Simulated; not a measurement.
Program: an electronic-structure code.

Input:

```yaml
accuracy: low
crystal:
  lattice:
    - [5.048742, 0.0, 0.0]
    - [2.524371, 4.372339, 0.0]
    - [0.0, 0.0, 16.676426]
  atoms:
    - { symbol: H, position: [0.1666667, 0.1666667, 0.0599649] }
    - { symbol: H, position: [0.6666667, 0.1666667, 0.0599649] }
    - { symbol: H, position: [0.1666667, 0.6666667, 0.0599649] }
    - { symbol: H, position: [0.6666667, 0.6666667, 0.0599649] }
    - { symbol: C, position: [0.1666667, 0.1666667, 0.1259263] }
    - { symbol: C, position: [0.6666667, 0.1666667, 0.1259263] }
    - { symbol: C, position: [0.1666667, 0.6666667, 0.1259263] }
    - { symbol: C, position: [0.6666667, 0.6666667, 0.1259263] }
    - { symbol: C, position: [-0.1666667, 0.3333333, 0.1568253] }
    - { symbol: C, position: [0.3333333, 0.3333333, 0.1568253] }
    - { symbol: C, position: [-0.1666667, 0.8333333, 0.1568253] }
    - { symbol: C, position: [0.3333333, 0.8333333, 0.1568253] }
    - { symbol: C, position: [-0.1666667, 0.3333333, 0.2495223] }
    - { symbol: C, position: [0.3333333, 0.3333333, 0.2495223] }
    - { symbol: C, position: [-0.1666667, 0.8333333, 0.2495223] }
    - { symbol: C, position: [0.3333333, 0.8333333, 0.2495223] }
    - { symbol: C, position: [0.0, 0.0, 0.2804213] }
    - { symbol: C, position: [0.5, 0.0, 0.2804213] }
    - { symbol: C, position: [0.0, 0.5, 0.2804213] }
    - { symbol: C, position: [0.5, 0.5, 0.2804213] }
    - { symbol: Si, position: [0.3762092, 0.0386631, 0.50356], spin: 1.0 }
    - { symbol: H, position: [0.7029613, -0.2012452, 0.5168722] }
    - { symbol: H, position: [0.289363, 0.3654092, 0.5168722] }
    - { symbol: H, position: [0.1363032, -0.0481748, 0.5168722] }
magnetization:
  spin_polarized: true
basis:
  ecutwfc: 420.0
kpoints:
  mp_grid: { grid: [2, 2, 1] }
hamiltonian:
  xc: pbe
  pseudopotentials: { kind: paw, paw: { folder: soft_1 } }
scf:
  occupations: { method: fermi_dirac, width: 0.05 }
  lower_state_search: "off"
  max_iter: 93
md:
  timestep: 0.5
  n_steps: 25
  ensemble: nvt_langevin
  initial_velocities: zero
  seed: 943743
  initial_site_velocities:
    - { site: 20, velocity: [0.0, 0.0, -0.015752] }
    - { site: 21, velocity: [0.0, 0.0, -0.015752] }
    - { site: 22, velocity: [0.0, 0.0, -0.015752] }
    - { site: 23, velocity: [0.0, 0.0, -0.015752] }
  constraints: [{ sites: [0, 1, 2, 3, 4, 5, 6, 7, 8, 9, 10, 11] }]
  temperature_schedule: [{ n_steps: 500, end_temperature: 100.0 }]
```

Run as:

```bash
$ dft run input.yaml --threads 1 --pin off --max-ram 3072MiB --backend cpu --events-out ev --progress --plain --runs-dir out
```

What does the program answer?

The program refused the input.

```
Error: 2 input errors — fix all and re-run
  1. invalid value for `md.temperature`: is required — the nvt_* ensembles, npt_langevin and the maxwell_boltzmann velocity draw need a target temperature in K
  2. invalid value for `md.initial_site_velocities`: a typed velocity only applies to ensemble: nve — a thermostat acts on every atom and takes it away within about 1/md.friction (nvt_langevin, npt_langevin) or a few md.nose_hoover.tau (nvt_nose_hoover); run nve, or drop the list
```

The PBE dynamics run behind this (24 atoms in its input) lasted 0.03 s of wall time on one thread of Arm Neoverse V1. The host was shared, and the program was a development build.
